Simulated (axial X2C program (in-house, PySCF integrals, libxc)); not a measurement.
# Worked dissociation energy of RfBr: PBE50, spin-free

Computed with an in-house all-electron X2C program for linear molecules (integrals from PySCF). Spin-free means the one-electron spin-free X2C Hamiltonian. Basis: Rf dyall-v2z [12s14p10d8f], Br dyall-v2z [7s8p5d] (cores contracted in-house); Gaussian nuclei, density fitting, unrestricted open shells. Masses: Rf 267 u (mass number), Br 78.918 u.

Molecular state: M_S = 1/2, Λ = 2 (beyond evenly filled blocks: δ+α).

| Item | Value |
| --- | --- |
| E(Rf) (2M_S = 2, M_L = 2) | -38527.748098 hartree |
| E(Br) (2M_S = 1, M_L = 0) | -2606.027151 hartree |
| E(RfBr) at Re | -41133.941666 hartree |
| ωe | 220.1 cm⁻¹ |
| ωexe | 0.412 cm⁻¹ |

Question: Work out De and D0.

Answer: De = -38527.748098 + (-2606.027151) − (-41133.941666) = 0.16642 hartree = 4.528 eV. The zero-point energy is ωe/2 − ωexe/4 = 110 cm⁻¹ = 0.014 eV, so D0 = 4.515 eV.

The state is one determinant whose occupation by symmetry is held fixed; it was picked as the lowest of a PBE0 search that is not exhaustive. Dissociation energies refer to the lowest single-determinant-based atoms at the same level and basis. Other states lie close and PBE0, whose exact exchange favours high spin, may order them wrongly; the determinant shown need not be the ground state. The nearest other spin-free determinant of the search, M_S = 1/2, Λ = 1, lies 0.21 eV up at the distance of the search. Without a current term, density functionals place determinants with orbital angular momentum somewhat too high. Spin-free De lacks the spin–orbit lowering of the heavy p-block atom, a tenth of an eV or more for 4p and 5p, up to an eV for 6p and one to two eV for 7p atoms, less what an open-shell molecule gains itself.

Each atomic determinant is the lowest at this level and need not be a pure term. Totals compare only within one Hamiltonian and basis.

Run time: the calculation behind this (2 atoms in its input) took 16 s of wall time on one thread (processor not recorded).
